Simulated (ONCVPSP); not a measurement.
**Building the ONCV potential for Th (Z = 90) (PBE, fully relativistic).**

The input file (ONCVPSP 4.0.1):

```
# ATOM AND REFERENCE CONFIGURATION
# atsym  z   nc   nv     iexc    psfile
  Th 90.00   13    4        4      upf
#
#   n    l    f
    1    0    2.00
    2    0    2.00
    2    1    6.00
    3    0    2.00
    3    1    6.00
    3    2   10.00
    4    0    2.00
    4    1    6.00
    4    2   10.00
    4    3   14.00
    5    0    2.00
    5    1    6.00
    5    2   10.00
    6    0    2.00
    6    1    6.00
    6    2    2.00
    7    0    1.00
#
# PSEUDOPOTENTIAL AND OPTIMIZATION
# lmax
    3
#
#   l,   rc,      ep,       ncon, nbas, qcut
    0    2.60    0.00    3    8    5.20
    1    3.00    0.00    4    8    4.40
    2    3.00    0.00    4    7    3.30
    3    2.40    0.46    3    6    4.80
#
# LOCAL POTENTIAL
# lloc, lpopt,  rc(5),   dvloc0
    4    5    1.55    4.00
#
# VANDERBILT-KLEINMAN-BYLANDER PROJECTORs
# l, nproj, debl
    0    2    1.70
    1    2    3.50
    2    1    1.00
    3    2    3.70
#
# MODEL CORE CHARGE
# icmod, fcfact, rcfact
    3    2.00    1.10
#
# LOG DERIVATIVE ANALYSIS
# epsh1, epsh2, depsh
   -3.00    5.00    0.02
#
# OUTPUT GRID
# rlmax, drl
    6.00    0.01
#
# TEST CONFIGURATIONS
# ncnf
    4
# nvcnf
#   n    l    f
    4
    6    0    2.00
    6    1    6.00
    6    2    2.00
    7    0    2.00
#
    4
    6    0    2.00
    6    1    6.00
    6    2    2.00
    7    0    0.00
#
    4
    6    0    2.00
    6    1    6.00
    6    2    1.00
    7    0    0.00
#
    5
    6    0    2.00
    6    1    6.00
    6    2    2.00
    7    0    0.00
    5    3    1.00
#
```

Command:

```bash
oncvpspr.x < Th.dat > Th.out
```

Output (shortened: citation, most of the input echo, consistency checks and plot data are left out):

```
ONCVPSP  (Optimized Norm-Conservinng Vanderbilt PSeudopotential)
relativistic version 4.0.1

#   n    l    f        energy (Ha)
    1    0    2.00    -4.0359191D+03
    2    0    2.00    -7.4771639D+02
    2    1    6.00    -5.9407927D+02    -7.2030925D+02
    3    0    2.00    -1.8751549D+02
    3    1    6.00    -1.4619532D+02    -1.7510850D+02
    3    2   10.00    -1.2053686D+02    -1.2646595D+02
    4    0    2.00    -4.7300497D+01
    4    1    6.00    -3.4305815D+01    -4.1757206D+01
    4    2   10.00    -2.4075139D+01    -2.5452434D+01
    4    3   14.00    -1.2113029D+01    -1.2464130D+01
    5    0    2.00    -1.0581807D+01
    5    1    6.00    -6.7683813D+00    -8.4748594D+00
    5    2   10.00    -3.4418038D+00    -3.6929139D+00
    6    0    2.00    -1.8974306D+00
    6    1    6.00    -1.0029418D+00    -1.2912148D+00
    6    2    2.00    -3.0871311D-01    -3.3052560D-01
    7    0    1.00    -3.4742437D-01

Reference configufation results
  iterations    24
  all-electron total energy (Ha)   -2.65362693D+04

Begin loop to  construct optimized pseudo wave functions
and semi-local pseudopoentials for all angular momenta

Calculating optimized projector #   1

 for l=   0

    Fraction of norm inside rc  0.971922
    Optimizing pswf for qcut=   5.21 a_B^-1,  ecut=  13.55 Ha
    Residual kinetic energy error=  1.90D-07 Ha

    Energy error per electron        Cutoff
         Ha          eV             Ha
         0.01000     0.27211        6.07
         0.00100     0.02721        8.35
         0.00010     0.00272       10.15
         0.00001     0.00027       11.36

Calculating optimized projector #   2

 for l=   0

    Fraction of norm inside rc  0.134548
    Optimizing pswf for qcut=   5.21 a_B^-1,  ecut=  13.55 Ha
    Residual kinetic energy error=  3.49D-07 Ha

    Energy error per electron        Cutoff
         Ha          eV             Ha
         0.01000     0.27211        5.28
         0.00100     0.02721        8.22
         0.00010     0.00272       10.22
         0.00001     0.00027       11.61

   Wellstate for l =  1  n = 10 kap= -2
     eigenvalue =   2.4971
     asymptotic potential =   2.9971
     half-point radius =  5.7269

Calculating optimized projector #   1

 for l=   1

    Fraction of norm inside rc  0.936731
    Optimizing pswf for qcut=   4.40 a_B^-1,  ecut=   9.67 Ha
    Residual kinetic energy error=  8.29D-07 Ha

    Energy error per electron        Cutoff
         Ha          eV             Ha
         0.01000     0.27211        3.03
         0.00100     0.02721        3.92
         0.00010     0.00272        6.26
         0.00001     0.00027        8.27

Calculating optimized projector #   2

 for l=   1

    Fraction of norm inside rc  0.118959
    Optimizing pswf for qcut=   4.40 a_B^-1,  ecut=   9.67 Ha
    Residual kinetic energy error=  1.00D-04 Ha

    Energy error per electron        Cutoff
         Ha          eV             Ha
         0.01000     0.27211        4.88
         0.00100     0.02721        7.25
         0.00010     0.00272        9.88
         0.00001     0.00027       28.78

   Wellstate for l =  1  n = 10 kap=  1
     eigenvalue =   2.2088

Calculating optimized projector #   1

 for l=   1

    Fraction of norm inside rc  0.974079
    Optimizing pswf for qcut=   4.40 a_B^-1,  ecut=   9.67 Ha
    Residual kinetic energy error=  2.59D-08 Ha

    Energy error per electron        Cutoff
         Ha          eV             Ha
         0.01000     0.27211        4.20
         0.00100     0.02721        5.50
         0.00010     0.00272        6.63
         0.00001     0.00027        7.61

Calculating optimized projector #   2

 for l=   1

    Fraction of norm inside rc  0.124389
    Optimizing pswf for qcut=   4.40 a_B^-1,  ecut=   9.67 Ha
    Residual kinetic energy error=  3.50D-05 Ha

    Energy error per electron        Cutoff
         Ha          eV             Ha
         0.01000     0.27211        4.87
         0.00100     0.02721        5.48
         0.00010     0.00272        6.19
         0.00001     0.00027       25.89

Calculating optimized projector #   1

 for l=   2

    Fraction of norm inside rc  0.573045
    Optimizing pswf for qcut=   3.30 a_B^-1,  ecut=   5.44 Ha
    Residual kinetic energy error=  4.24D-05 Ha

    Energy error per electron        Cutoff
         Ha          eV             Ha
         0.01000     0.27211        3.12
         0.00100     0.02721        4.20
         0.00010     0.00272        5.19
         0.00001     0.00027        6.83

Calculating optimized projector #   1

 for l=   2

    Fraction of norm inside rc  0.617346
    Optimizing pswf for qcut=   3.30 a_B^-1,  ecut=   5.44 Ha
    Residual kinetic energy error=  1.22D-04 Ha

    Energy error per electron        Cutoff
         Ha          eV             Ha
         0.01000     0.27211        3.35
         0.00100     0.02721        4.52
         0.00010     0.00272        5.64
         0.00001     0.00027        9.91

WARNING wellstate: localized bound state found for n= 5 l= 3
WARNING this state with energy -0.34380996
WARNING will be used for the first projector

   Wellstate for l =  3  n =  8 kap= -4
     eigenvalue =   3.3562
     asymptotic potential =   3.8562
     half-point radius =  3.9901

Calculating optimized projector #   1

 for l=   3

    Fraction of norm inside rc  0.865695
    Optimizing pswf for qcut=   4.79 a_B^-1,  ecut=  11.49 Ha
    Residual kinetic energy error=  1.32D-02 Ha

    Energy error per electron        Cutoff
         Ha          eV             Ha
         0.01000     0.27211       12.21
         0.00100     0.02721       29.97
         0.00010     0.00272       63.85

Calculating optimized projector #   2

 for l=   3

    Fraction of norm inside rc  0.174164
    Optimizing pswf for qcut=   4.79 a_B^-1,  ecut=  11.49 Ha
    Residual kinetic energy error=  2.91D-01 Ha

    Energy error per electron        Cutoff
         Ha          eV             Ha
         0.01000     0.27211       35.43
         0.00100     0.02721       56.12

   Wellstate for l =  3  n =  5 kap=  3
     eigenvalue =   0.4600

   Wellstate for l =  3  n =  8 kap=  3
     eigenvalue =   3.3319

Calculating optimized projector #   1

 for l=   3

    Fraction of norm inside rc  0.879219
    Optimizing pswf for qcut=   4.79 a_B^-1,  ecut=  11.49 Ha
    Residual kinetic energy error=  1.43D-02 Ha

    Energy error per electron        Cutoff
         Ha          eV             Ha
         0.01000     0.27211       12.33
         0.00100     0.02721       30.63
         0.00010     0.00272       65.06

Calculating optimized projector #   2

 for l=   3

    Fraction of norm inside rc  0.175152
    Optimizing pswf for qcut=   4.79 a_B^-1,  ecut=  11.49 Ha
    Residual kinetic energy error=  3.06D-01 Ha

    Energy error per electron        Cutoff
         Ha          eV             Ha
         0.01000     0.27211       35.69
         0.00100     0.02721       59.30

Construct Vanderbilt / Kleinmman-Bylander projectors

B matrix Hermiticity error, ll=  0  kap= -1
   1   2    1.5986D-04

  Orthonormal projector coefficients  5.2701E+00  8.4103E-01

B matrix Hermiticity error, ll=  1  kap= -2
   1   2   -2.4272D-04

  Orthonormal projector coefficients  4.1109E+00  9.0237E-01

B matrix Hermiticity error, ll=  1  kap=  1
   1   2   -3.1297D-04

  Orthonormal projector coefficients  3.5838E+00  8.2416E-01

B matrix Hermiticity error, ll=  3  kap= -4
   1   2    3.4127D-04

  Orthonormal projector coefficients -5.3370E+00 -1.9419E+00

B matrix Hermiticity error, ll=  3  kap=  3
   1   2    3.5607D-04

  Orthonormal projector coefficients -5.4152E+00 -1.9951E+00

 Orthonormal scalar projector coefficients, l =  1
  3.9097E+00  8.8905E-01  1.2107E-02  6.2095E-04

 Orthonormal spin-orbit projector coefficients, l =  1
  6.1340E-01 -3.0639E-01  1.0194E-01 -5.4560E-03

 Orthonormal scalar projector coefficients, l =  2
  1.6271E+00  1.2467E-03

 Orthonormal spin-orbit projector coefficients, l =  2
 -3.8575E-02  3.5057E-02

 Orthonormal scalar projector coefficients, l =  3
 -5.3704E+00 -1.9648E+00 -7.1100E-05 -2.0790E-06

 Orthonormal spin-orbit projector coefficients, l =  3
  2.9197E-02  1.3954E-02 -5.5373E-03 -7.6818E-05

Model core correction analysis
  based on d2Exc/dn_idn_j

d2excae - all-electron derivatives

   -2.043600D-02   -1.570851D-02   -4.844624D-03   -1.818979D-03
   -1.570858D-02   -1.578806D-02   -8.552839D-03   -3.165074D-03
   -4.844588D-03   -8.552709D-03   -1.399351D-02   -1.357859D-02
   -1.818817D-03   -3.164387D-03   -1.357785D-02   -2.144374D-02

d2excps - pseudofunction derivatives with no core correction

   -3.637851D-02   -2.581914D-02   -7.936630D-03   -3.683973D-03
   -2.582046D-02   -2.342182D-02   -1.223750D-02   -4.917570D-03
   -7.936628D-03   -1.223705D-02   -1.893240D-02   -1.770599D-02
   -3.683948D-03   -4.915542D-03   -1.770468D-02   -2.743788D-02

rms 2nd derivative error    6.474316E-03

rmatch, rhocmatch    1.3500    2.9119

Teter function model core charge with specified parameters

d2excps - pseudofunction derivatives with core correction

   -3.026635D-02   -2.331213D-02   -7.705696D-03   -2.865843D-03
   -2.331259D-02   -2.213681D-02   -1.215430D-02   -4.576529D-03
   -7.705591D-03   -1.215387D-02   -1.896631D-02   -1.766514D-02
   -2.865306D-03   -4.574462D-03   -1.766382D-02   -2.733068D-02

rms 2nd derivative error    4.961350E-03

Pseudoatom total energy  -36.160841

Diagnostic tests using Vanderbilt-Kleinman-Bylander pseudopotentials
  relativistic with J = L +/- 1/2 projectors

   l  kap   rcore       rmatch      e in        delta e    norm test   slope test

   0  -1   2.6068702   2.6860204  -1.8974306   0.0000021   1.0001351   1.0001271
   0  -1   2.6068702   2.6860204  -0.3474244   0.0000029   1.0000339   1.0000114

   1  -2   3.0093378   3.1007078  -1.0029418  -0.0000001   1.0000535   1.0000546
   1   1   3.0093378   3.1007078  -1.2912148   0.0000003   1.0000724   1.0000671
   1  -2   3.0093378   3.1007078   2.4970582   0.0000058   1.0001790   1.0001790
   1   1   3.0093378   3.1007078   2.4314808   0.0000195   1.0001608   1.0001608

   2  -3   3.0093378   3.1007078  -0.3087131  -0.0000008   0.9999997   1.0000108
   2   2   3.0093378   3.1007078  -0.3305256   0.0000007   1.0000011   0.9999957

   3  -4   2.4118242   2.4850525  -0.3438100  -0.0002329   0.9997074   0.9992639
   3   3   2.4118242   2.4850525  -0.3680725  -0.0002326   0.9996863   0.9992534
   3  -4   2.4118242   2.4850525   3.3561900   0.0000492   0.9994881   0.9994881
   3   3   2.4118242   2.4850525   3.3471876   0.0001087   0.9994570   0.9994570

Diagnostic tests using Vanderbilt-Kleinman-Bylander pseudopotentials
  relativistic with scalar and spin-orbit non-local projectors

   l  kap   rcore       rmatch      e in        delta e    norm test   slope test

   0  -1   2.6068702   2.6860204  -1.8974306   0.0000021   1.0001351   1.0001271
   0  -1   2.6068702   2.6860204  -0.3474244   0.0000029   1.0000339   1.0000114

   1  -2   3.0093378   3.1007078  -1.0029418  -0.0000469   1.0000590   1.0000172
   1   1   3.0093378   3.1007078  -1.2912148  -0.0000409   1.0000580   1.0000274
   1  -2   3.0093378   3.1007078   2.4970582  -0.0000155   1.0001765   1.0001765
   1   1   3.0093378   3.1007078   2.4314808   0.0000003   1.0001526   1.0001526

   2  -3   3.0093378   3.1007078  -0.3087131  -0.0001517   1.0000671   0.9988011
   2   2   3.0093378   3.1007078  -0.3305256  -0.0001684   1.0001052   0.9989810

   3  -4   2.4118242   2.4850525  -0.3438100  -0.0002273   0.9997032   0.9992708
   3   3   2.4118242   2.4850525  -0.3680725  -0.0002269   0.9996820   0.9992595
   3  -4   2.4118242   2.4850525   3.3561900   0.0000586   0.9994860   0.9994860
   3   3   2.4118242   2.4850525   3.3471876   0.0001183   0.9994549   0.9994549

Ghost test for J = L + 1/2

 Testing for bound ghosts
   n   l    E NL Schr. Eq   E Basis Diag.   E Cutoff

   1   0       -1.897428       -1.897420     39.05
   2   0       -0.347421       -0.342708     39.05

   2   1       -1.002942       -1.002919     33.74

   3   2       -0.308714       -0.308349     20.32

   4   3       -0.344043       -0.343241     37.26

 Testing for highly-localized positive-energy ghosts
       l    <radius>/rc     E Basis Diag.   E Cutoff

       0        0.958764        1.612497     39.05  WARNING - GHOST(+)

Ghost test for J = L - 1/2

 Testing for bound ghosts
   n   l    E NL Schr. Eq   E Basis Diag.   E Cutoff

   1   0       -1.897428       -1.897420     39.05
   2   0       -0.347421       -0.342708     39.05

   2   1       -1.291214       -1.291183     33.74

   3   2       -0.330525       -0.330263     20.32

   4   3       -0.368305       -0.367505     37.26

 Testing for highly-localized positive-energy ghosts
       l    <radius>/rc     E Basis Diag.   E Cutoff

       0        0.958764        1.612497     39.05  WARNING - GHOST(+)

Test configuration 0

   n   l kap    f        eae           eps        diff
   1   0  -1  2.0000-4035.91911153
   2   0  -1  2.0000 -747.71639381
   2   1  -2  4.0000 -594.07926781
   2   1   1  2.0000 -720.30924808
   3   0  -1  2.0000 -187.51548586
   3   1  -2  4.0000 -146.19532192
   3   1   1  2.0000 -175.10850477
   3   2  -3  6.0000 -120.53686031
   3   2   2  4.0000 -126.46595073
   4   0  -1  2.0000  -47.30049734
   4   1  -2  4.0000  -34.30581473
   4   1   1  2.0000  -41.75720646
   4   2  -3  6.0000  -24.07513904
   4   2   2  4.0000  -25.45243423
   4   3  -4  8.0000  -12.11302871
   4   3   3  6.0000  -12.46412974
   5   0  -1  2.0000  -10.58180715
   5   1  -2  4.0000   -6.76838129
   5   1   1  2.0000   -8.47485941
   5   2  -3  6.0000   -3.44180379
   5   2   2  4.0000   -3.69291392
   6   0  -1  2.0000   -1.89743058   -1.89742844    2.14E-06
   6   1  -2  4.0000   -1.00294176   -1.00294187   -1.15E-07
   6   1   1  2.0000   -1.29121480   -1.29121449    3.14E-07
   6   2  -3  1.2000   -0.30871311   -0.30871396   -8.49E-07
   6   2   2  0.8000   -0.33052560   -0.33052487    7.32E-07
   7   0  -1  1.0000   -0.34742437   -0.34742149    2.88E-06

    Total energies and differences
      AE_ref= -2.65362693E+04  AE_tst= -2.65362693E+04  dif=  0.00E+00
      PS_ref= -3.61608409E+01  PS_tst= -3.61608409E+01  dif=  1.49E-13
      PSP excitation error= -1.49E-13

Test configuration 1

   n   l kap    f        eae           eps        diff
   1   0  -1  2.0000-4035.69617312
   2   0  -1  2.0000 -747.49454197
   2   1  -2  4.0000 -593.85744282
   2   1   1  2.0000 -720.08730751
   3   0  -1  2.0000 -187.29361801
   3   1  -2  4.0000 -145.97345461
   3   1   1  2.0000 -174.88663628
   3   2  -3  6.0000 -120.31505097
   3   2   2  4.0000 -126.24414692
   4   0  -1  2.0000  -47.07861275
   4   1  -2  4.0000  -34.08395373
   4   1   1  2.0000  -41.53532482
   4   2  -3  6.0000  -23.85330239
   4   2   2  4.0000  -25.23059109
   4   3  -4  8.0000  -11.89118773
   4   3   3  6.0000  -12.24228649
   5   0  -1  2.0000  -10.36014484
   5   1  -2  4.0000   -6.54687991
   5   1   1  2.0000   -8.25324072
   5   2  -3  6.0000   -3.22063757
   5   2   2  4.0000   -3.47168400
   6   0  -1  2.0000   -1.67688681   -1.67607439    8.12E-04
   6   1  -2  4.0000   -0.78310087   -0.78309948    1.39E-06
   6   1   1  2.0000   -1.07076245   -1.07041941    3.43E-04
   6   2  -3  1.2000   -0.10575828   -0.10593955   -1.81E-04
   6   2   2  0.8000   -0.12484605   -0.12502968   -1.84E-04
   7   0  -1  2.0000   -0.16239569   -0.16232619    6.95E-05

    Total energies and differences
      AE_ref= -2.65362693E+04  AE_tst= -2.65365225E+04  dif= -2.53E-01
      PS_ref= -3.61608409E+01  PS_tst= -3.64140161E+01  dif= -2.53E-01
      PSP excitation error= -3.85E-05

Test configuration 2

   n   l kap    f        eae           eps        diff
   1   0  -1  2.0000-4036.17693552
   2   0  -1  2.0000 -747.97280774
   2   1  -2  4.0000 -594.33564038
   2   1   1  2.0000 -720.56576993
   3   0  -1  2.0000 -187.77183675
   3   1  -2  4.0000 -146.45166420
   3   1   1  2.0000 -175.36486202
   3   2  -3  6.0000 -120.79314579
   3   2   2  4.0000 -126.72223357
   4   0  -1  2.0000  -47.55675819
   4   1  -2  4.0000  -34.56202132
   4   1   1  2.0000  -42.01346342
   4   2  -3  6.0000  -24.33130779
   4   2   2  4.0000  -25.70861890
   4   3  -4  8.0000  -12.36919886
   4   3   3  6.0000  -12.72030668
   5   0  -1  2.0000  -10.83746806
   5   1  -2  4.0000   -7.02370142
   5   1   1  2.0000   -8.73042629
   5   2  -3  6.0000   -3.69652817
   5   2   2  4.0000   -3.94775541
   6   0  -1  2.0000   -2.15021810   -2.15110133   -8.83E-04
   6   1  -2  4.0000   -1.25263160   -1.25252235    1.09E-04
   6   1   1  2.0000   -1.54298527   -1.54328902   -3.04E-04
   6   2  -3  1.2000   -0.53623978   -0.53587194    3.68E-04
   6   2   2  0.8000   -0.56101479   -0.56063908    3.76E-04
   7   0  -1  0.0000   -0.55036410   -0.55036410    0.00E+00

    Total energies and differences
      AE_ref= -2.65362693E+04  AE_tst= -2.65358218E+04  dif=  4.47E-01
      PS_ref= -3.61608409E+01  PS_tst= -3.57133206E+01  dif=  4.48E-01
      PSP excitation error= -2.89E-05

Test configuration 3

   n   l kap    f        eae           eps        diff
   1   0  -1  2.0000-4036.53226742
   2   0  -1  2.0000 -748.33007019
   2   1  -2  4.0000 -594.69290330
   2   1   1  2.0000 -720.92282933
   3   0  -1  2.0000 -188.12832199
   3   1  -2  4.0000 -146.80808373
   3   1   1  2.0000 -175.72139543
   3   2  -3  6.0000 -121.14982474
   3   2   2  4.0000 -127.07896227
   4   0  -1  2.0000  -47.91225663
   4   1  -2  4.0000  -34.91736239
   4   1   1  2.0000  -42.36896715
   4   2  -3  6.0000  -24.68663779
   4   2   2  4.0000  -26.06400148
   4   3  -4  8.0000  -12.72448214
   4   3   3  6.0000  -13.07561870
   5   0  -1  2.0000  -11.19070446
   5   1  -2  4.0000   -7.37610580
   5   1   1  2.0000   -9.08342587
   5   2  -3  6.0000   -4.04807954
   5   2   2  4.0000   -4.29950336
   6   0  -1  2.0000   -2.49393578   -2.49218833    1.75E-03
   6   1  -2  4.0000   -1.58212503   -1.58121819    9.07E-04
   6   1   1  2.0000   -1.88083422   -1.87952330    1.31E-03
   6   2  -3  0.6000   -0.82645829   -0.82587893    5.79E-04
   6   2   2  0.4000   -0.85565526   -0.85497664    6.79E-04
   7   0  -1  0.0000   -0.80192404   -0.80192404    0.00E+00

    Total energies and differences
      AE_ref= -2.65362693E+04  AE_tst= -2.65351320E+04  dif=  1.14E+00
      PS_ref= -3.61608409E+01  PS_tst= -3.50240524E+01  dif=  1.14E+00
      PSP excitation error=  4.72E-04

Test configuration 4

   n   l kap    f        eae           eps        diff
   1   0  -1  2.0000-4035.72957668
   2   0  -1  2.0000 -747.51571356
   2   1  -2  4.0000 -593.87878619
   2   1   1  2.0000 -720.11102490
   3   0  -1  2.0000 -187.30278402
   3   1  -2  4.0000 -145.98251328
   3   1   1  2.0000 -174.89648653
   3   2  -3  6.0000 -120.32462725
   3   2   2  4.0000 -126.25412306
   4   0  -1  2.0000  -47.08974752
   4   1  -2  4.0000  -34.09557486
   4   1   1  2.0000  -41.54649371
   4   2  -3  6.0000  -23.86481878
   4   2   2  4.0000  -25.24203589
   4   3  -4  8.0000  -11.90148630
   4   3   3  6.0000  -12.25251652
   5   0  -1  2.0000  -10.37360288
   5   1  -2  4.0000   -6.56497104
   5   1   1  2.0000   -8.26795032
   5   2  -3  6.0000   -3.24723437
   5   2   2  4.0000   -3.49641368
   6   0  -1  2.0000   -1.75392002   -1.76336130   -9.44E-03
   6   1  -2  4.0000   -0.89210891   -0.89337851   -1.27E-03
   6   1   1  2.0000   -1.16316732   -1.16811348   -4.95E-03
   6   2  -3  1.2000   -0.24849107   -0.24738895    1.10E-03
   6   2   2  0.8000   -0.26603807   -0.26498449    1.05E-03
   7   0  -1  0.0000   -0.30744201   -0.55036410   -2.43E-01
   5   3  -4  0.5714   -0.20515504   -0.22651299   -2.14E-02
   5   3   3  0.4286   -0.22591476   -0.24884736   -2.29E-02

    Total energies and differences
      AE_ref= -2.65362693E+04  AE_tst= -2.65362235E+04  dif=  4.58E-02
      PS_ref= -3.61608409E+01  PS_tst= -3.61283089E+01  dif=  3.25E-02
      PSP excitation error=  1.32E-02
```

The run took about 8.2 s on one core of a shared server CPU.
